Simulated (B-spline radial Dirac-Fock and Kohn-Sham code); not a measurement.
# Bk: non-radiative channels of the 2s vacancy

System: atomic berkelium, [Rn] 5f7 6d2 7s2 (not the ground configuration).

Model: a relativistic independent-particle model: LDA orbitals of the hole state, radiative multipoles to third order, Auger rates from the Coulomb interaction with a continuum orbital, Dirac-Fock energies. Program: a radial B-spline solver. Kinetic energies are configuration averages from the vacuum level; the two-hole energies are estimated from single-hole states.

```
transition  kinetic energy (eV)  width (meV)  share (%)
   L1-L2N6                323.0          198        1.4
   L1-L2N7                338.9          265        1.9
   L1-L3M3                707.8          425        3.1
   L1-L3M4               1314.4         3400       24.6
   L1-L3M5               1553.3         4060       29.4
   L1-L3N1               4003.8          252        1.8
   L1-L3N4               4803.2          550        4.0
   L1-L3N5               4863.4          640        4.6
   L1-L3N6               5258.2          338        2.4
   L1-L3N7               5274.2          400        2.9
   L1-L3O5               5674.1          128        0.9
   L1-M1M2              12461.4          185        1.3
   L1-M1M3              13632.3          253        1.8
   L1-M1M4              14242.9          182        1.3
   L1-M1M5              14471.1          211        1.5
   L1-M4M5              16659.0          281        2.0
```

Coster-Kronig rates are the weakest part of this model and often come out 1.5 to 2.5 times too large. The listed channels hold 85 % of the non-radiative rate. Summed by principal shells, of 13.8 eV in all: LLM 57.1 %, LLN 20.7 %, LMM 10.3 %, LLO 4.8 %, LMN 4.6 %, LMO 1.0 %.

Values without a named source are computed, but for edge energies of neutral atoms, which are taken from tables.
